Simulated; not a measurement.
The numbers below are computed, except where a source is named.
Species: Sg V. Configuration: [Rn] 5f14 6d1 7s1 (not the ground configuration). Level of theory: scalar-relativistic Kohn-Sham, B86b exchange with PBE correlation, spin-unpolarised, spherical densities, point nucleus (a radial shooting solver on a logarithmic mesh with Libxc functionals).

Local quantities along the radius. ELF = 1/(1 + alpha^2) is the electron localisation function; alpha = (tau - tau_W)/tau_unif compares the Pauli kinetic energy density with that of the uniform gas. tau is taken from the large components.

| r (bohr) | ELF | alpha |
|---|---|---|
| 0.0009043 | 1.000 | 0.01681 |
| 0.001255 | 1.000 | 0.02174 |
| 0.001729 | 0.999 | 0.02940 |
| 0.0024 | 0.998 | 0.04296 |
| 0.003305 | 0.995 | 0.06804 |
| 0.004588 | 0.985 | 0.1226 |
| 0.006318 | 0.942 | 0.2484 |
| 0.008771 | 0.755 | 0.5692 |
| 0.01208 | 0.426 | 1.161 |
| 0.01677 | 0.350 | 1.363 |
| 0.02309 | 0.587 | 0.8391 |
| 0.03205 | 0.752 | 0.5736 |
| 0.04414 | 0.599 | 0.8190 |
| 0.06128 | 0.348 | 1.370 |
| 0.08439 | 0.598 | 0.8192 |
| 0.1171 | 0.647 | 0.7390 |
| 0.1613 | 0.330 | 1.425 |
| 0.224 | 0.646 | 0.7407 |
| 0.3084 | 0.599 | 0.8175 |
| 0.4281 | 0.311 | 1.487 |
| 0.5896 | 0.641 | 0.7492 |
| 0.8185 | 0.512 | 0.9770 |
| 1.127 | 0.494 | 1.011 |
| 1.565 | 0.439 | 1.130 |
| 2.155 | 0.201 | 1.992 |
| 2.991 | 0.171 | 2.204 |
| 4.119 | 0.085 | 3.291 |
| 5.718 | 0.002 | 20.43 |

On this mesh the ELF has minima near r = 0.014, 0.061, 0.16, 0.43 bohr, which separate the shells, and maxima near 0.032 (0.75), 0.099 (0.69), 0.26 (0.71), 0.59 (0.64), 1.3 (0.51), 3.0 (0.17).

Time and hardware: the calculation behind this needed 0.32 s on one thread (processor not recorded).
